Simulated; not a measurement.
Question: The mean radii <r> (bohr) of the occupied orbitals of an atom or ion are listed with their occupations. All-electron calculation, Dirac Kohn-Sham, LDA (Slater exchange, Perdew-Wang correlation), spin-unpolarised, spherical densities, finite nucleus; Fermi nuclear charge, rms radius of each element as measured or else 0.836 A^(1/3) + 0.57 fm. Program: a radial shooting solver on a logarithmic mesh with Libxc functionals.

orbital  occ.      <r>
1s1/2       2  0.01163
2s1/2       2  0.04787
2p1/2       2  0.03806
2p3/2       4  0.04975
3s1/2       2   0.1254
3p1/2       2   0.1169
3p3/2       4   0.1378
3d3/2       4   0.1180
3d5/2       6   0.1240
4s1/2       2   0.2702
4p1/2       2   0.2666
4p3/2       4   0.3062
4d3/2       4   0.2993
4d5/2       6   0.3105
4f5/2       6   0.2921
4f7/2       8   0.2974
5s1/2       2   0.5457
5p1/2       2   0.5602
5p3/2       4   0.6427
5d3/2       4   0.6979
5d5/2       6   0.7256
6s1/2       2    1.182
6p1/2       2    1.294
6p3/2       4    1.529
5f5/2       6   0.9643
5f7/2       6   0.9910

Name the element and its charge. Open shells, if any, fill j = l - 1/2 first.

Answer: Z = 102, nobelium, charge +4: No4+ in [Rn] 5f12. The 1s radius gives Z: for a bare nucleus <r> = (2 gamma + 1)/(2Z) with gamma = sqrt(1 - (Z/c)^2), 0.01145 bohr for Z = 102, and screening makes it slightly larger (0.01163 here). The occupations add up to 98, and the charge is Z minus that.

The calculation behind this took 0.21 s of wall time on one thread (processor not recorded).
